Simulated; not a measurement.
Reaction (ligand exchange at a B–C bond): `BC(O)O` + `[OH][AlH][OH]` → `B[O][AlH][OH]` + `OCO`

Isolated molecules relaxed with PBE0-D4/def2-TZVP; ΔE leaves out vibrations. CCSD(T)/CBS adds triple-zeta CCSD(T) − MP2 to the extrapolated MP2 energy (def2 sets, frozen cores). This one scheme is used for every species. Functionals use def2-TZVPP. One conformer a species, not always the lowest. Close contacts that the SMILES don't draw, and that count in the energies: O···B 1.66 Å in `BC(O)O`.

`BC(O)O`:

Cartesian coordinates in Å:
```
B -0.666 0.879 0.214
C 0.145 -0.227 -0.497
O 0.367 -0.115 1.049
O -0.400 -1.419 -0.811
H -0.247 2.002 0.184
H -1.791 0.648 0.538
H 1.113 -0.034 -0.962
H 1.193 0.352 1.217
H 0.286 -2.085 -0.931
```

`[OH][AlH][OH]`:

```xyz
6

O     1.471   -0.091    0.325
Al    0.008   -0.301   -0.498
O    -1.477    0.308    0.035
H     1.599    0.378    1.147
H     0.031   -1.109   -1.839
H    -1.631    0.815    0.829
```

`B[O][AlH][OH]`:

```xyz
8

B     0.475    1.687    0.475
O    -0.029    0.539    0.022
Al   -0.689   -0.894   -0.564
O     0.013   -2.377   -0.181
H     0.094    2.130    1.528
H     1.309    2.267   -0.173
H    -1.962   -0.856   -1.471
H     0.789   -2.497    0.364
```

`OCO`:

Z-matrix (Å, degrees):
```
C
O 1 1.397
O 1 1.396 2 112.9
H 1 1.095 2 105.2 3 -122.5
H 1 1.095 2 112.0 3 118.6
H 2 0.962 1 107.9 3 -61.7
H 3 0.962 1 107.9 2 -61.7
```

```csv
species,ωB97X-V energy (Eh)
`BC(O)O`,-216.39717
`[OH][AlH][OH]`,-394.77712
`B[O][AlH][OH]`,-420.25905
`OCO`,-190.97303
```

**Question.** Work out ΔE.

**Answer.** ΔE = (-420.25905) + (-190.97303) − (-216.39717) − (-394.77712) = -0.05779 Eh = -151.7 kJ/mol. CCSD(T)/CBS gives -152.2 kJ/mol.

Largest T1 diagnostic among the species: 0.014.

From PBE to PBE0 (25 % exact exchange), in def2-TZVPP and without D4, ΔE moves by −13.0 kJ/mol. In def2-TZVPP, CCSD(T) changes the Hartree–Fock value by +52.5 kJ/mol (the triples alone add +8.2 kJ/mol) and MP2 changes it by +55.4 kJ/mol.

Wall-clock times of runs on species here (6 to 9 atoms): PBE0-D4/def2-TZVPP single point (4 runs), 0.45 to 3.1 s each; wB97X-V/def2-TZVPP single point (4 runs), 1.1 to 9 s each; PBE0-D4/def2-TZVP relaxation (4 runs), 2.6 to 30 s each; CCSD(T)/def2-TZVPP single point (4 runs), 2.7 to 64 s each; PBE0-D4/def2-TZVP vibrational analysis (3 runs), 11 s to 2.4 min each. They ran on 2 to 4 threads of various AMD EPYC, Arm Neoverse and Intel Xeon processors. The hosts were shared with other jobs. The program was a development build.
